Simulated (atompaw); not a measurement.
# Ga: PAW (atompaw) pseudisation with PBE, scalar-relativistic reference atom.

Input for atompaw 4.2.0.5:

```
Ga 31
GGA-PBE scalarrelativistic loggrid 1500 logderivrange -3 5 201
4 4 3 0 0 0
4 1 1
0 0 0
c
c
c
v
c
c
v
c
1
2.35 2.05 2.05 1.70
y
2.3
n
y
0.6
n
custom rrkj gramschmidtortho sinc
2 1 troulliermartins
2.35
1.75
2.35
2.35
PWSCFOUT
UPFDX 0.0125d0 UPFXMIN -7.d0 UPFZMESH 31.d0
END
```

Command:

```bash
atompaw < Ga.input > Ga.log
```

Output (summary file):

```
[... start of the log left out ...]
   4  1      1.0000000E+00 -1.8956760E-01

 Total energy
   Total                    :    -3887.87566036634826
   Valence                  :     -153.26059149993662

 PAW parameters:
       lmax =            1
         rc =    2.3662229315397938
        irc =         1081
   rc_shape =    2.0512225700326021
    rc_vloc =    2.0512225700326021
    rc_core =    1.7049837479249770
   Vloc: Norm-conserving Troullier-Martins with l= 2;e=   1.0000E+00
   Projector type: RRKJ pseudization + Gram-Schmidt ortho.
   Sinc^2 compensation charge shape zeroed at   2.0512E+00

 Number of basis functions     4
 No.   n  nodes  l      Energy         Cp coeff         Occ
  1    4    3    0   -0.6577190E+00  0.1000000E+01  0.2000000E+01
  2  999    4    0    0.2300000E+01  0.2763694E-01  0.0000000E+00
  3    4    2    1   -0.1895676E+00  0.1000000E+01  0.1000000E+01
  4  999    3    1    0.6000000E+00  0.8487486E+00  0.0000000E+00

 Eigenvalues of overlap operator (in the basis of projectors):
    1       -4.78684507E+01
    2        1.18948688E+00
    3        1.47817802E+00
    4        7.45883730E+02

The overlap operator has at least one negative eigenvalue!
It might be not positive definite...
Program is stopping.
This probably means that your projectors are too similar
or that your PAW basis is incomplete.
Advice: try to change your input parameters (f.i. : reference energies).
```

The run stopped because the overlap operator built from these waves and projectors is not positive definite.

The run took about 9.1 s on one core of a shared server CPU.
